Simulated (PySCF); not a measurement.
Compound: pivaloyl fluoride, C5H9FO.
SMILES: `CC(C)(C)C(=O)F`

Computed with TDDFT PBE0/def2-SVPD, vertical, gas phase, core orbitals frozen in the response (PySCF). Geometry: PBE0-D3(BJ)/def2-SVP; no solvent, vibrations or thermal averaging. Torsions of this conformer, `[CH3:1][C:2]([CH3:3])([CH3:4])[C:5](=[O:6])[F:7]`: C1–C2–C5–O6 1°.

| state | E (eV) | ν̃ (cm⁻¹) | f | main configurations (H = HOMO, L = LUMO) |
| --- | --- | --- | --- | --- |
| S1 | 5.97 | 48170 | 0.0032 | H→L (96%) |
| S2 | 8.11 | 65420 | 0.010 | H→L+1 (94%) |
| S3 | 8.11 | 65450 | 0.0025 | H-2→L (98%) |
| S4 | 8.22 | 66280 | 0.044 | H-1→L (96%) |
| S5 | 8.29 | 66890 | 0.0045 | H-3→L (90%) |
| S6 | 8.97 | 72330 | 0.0011 | H-4→L (99%) |

The lowest singlet lies at 5.97 eV (208 nm, ultraviolet) and is very weak; its leading configuration is HOMO→LUMO (96%). The strongest level in the table is S4 at 8.22 eV (151 nm, f = 0.044). S2/S3 lie within about 0.01 eV of each other. Löwdin shares by element: HOMO oxygen 58%, carbon 21% or more, fluorine 8%; LUMO carbon 44% or more, oxygen 33%, fluorine 10%. The listed states span 3.00 eV, and the widest gap between neighbours is 2.14 eV (S1 to S2). The oscillator strengths of these states sum to 0.066; summed over the whole spectrum of an exact calculation they would give the number of electrons, 56 (Thomas–Reiche–Kuhn). Of the 6 states listed, 2 reach f = 0.01 and none stays under 0.0005. Singlets were solved by full linear response.

The TDDFT PBE0/def2-SVPD run behind this (16 atoms in its input) took 30 s on one thread of Arm Neoverse V2, with a peak memory of 0.96 GiB. The host was shared with other jobs.
